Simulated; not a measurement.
Neutral iridium, configuration [Xe] 4f14 5d7 6s2.

Method: scalar-relativistic Kohn-Sham, SOGGA, spin-polarised, spherical densities, finite nucleus; open shells are filled with parallel spins first (spin-orbit coupling, left out, can overturn this in heavy ions); Fermi nuclear charge, rms radius 5.4032 fm; computed with a radial shooting solver on a logarithmic mesh with Libxc functionals.

Energy parts (eV):
total: -484866.37
kinetic: 538780.81
electron-nucleus: -1203116.58
Hartree: 188732.42
exchange-correlation: -9263.03

Orbitals (lengths in bohr, moments of r in powers of bohr; r(90%) holds 90 % of the orbital's charge):
orbital  occ.  eigenvalue (eV)  r(90%)      <r^2>
1s up       1        -76072.60  0.0318  0.0004198
1s down     1        -76072.60  0.0318  0.0004198
2s up       1        -13308.81   0.114   0.006422
2s down     1        -13308.63   0.114   0.006422
2p up       3        -11567.12   0.108   0.005365
2p down     3        -11566.97   0.108   0.005365
3s up       1        -3112.487   0.279    0.04152
3s down     1        -3112.415   0.279    0.04151
3p up       3        -2602.948   0.286    0.04246
3p down     3        -2602.869   0.286    0.04246
3d up       5        -2040.779   0.269    0.03517
3d down     5        -2040.649   0.269    0.03517
4s up       1        -663.5592   0.607     0.2024
4s down     1        -663.3851   0.607     0.2024
4p up       3        -496.3511   0.654     0.2309
4p down     3        -496.1844   0.654     0.2309
4d up       5        -290.7194   0.715     0.2650
4d down     5        -290.5226   0.715     0.2648
5s up       1         -98.4026    1.40      1.077
5s down     1         -97.0578    1.40      1.069
4f up       7         -62.1600   0.871     0.3525
4f down     7         -61.8462   0.867     0.3497
5p up       3         -55.3308    1.65      1.461
5p down     3         -53.6472    1.65      1.450
5d up       5          -7.8746    2.68      3.469
6s up       1          -6.6861    4.22      9.208
5d down     2          -6.0507    2.80      3.726
6s down     1          -5.7310    4.45      10.12
6p up       0          -1.2447    7.04      23.86

The highest occupied level is 6s down at -5.731 eV. The spin density at the nucleus is 0.66 e/bohr^3 (1s -0.13, 2s -1.35, 3s 0.02, 4s 1.36, 5s -14.25, 6s 15.00). The density falls to 0.001 e/bohr^3 at r = 4.51 bohr.

Run time: the calculation behind this took 0.42 s (wall time) on one thread (processor not recorded).
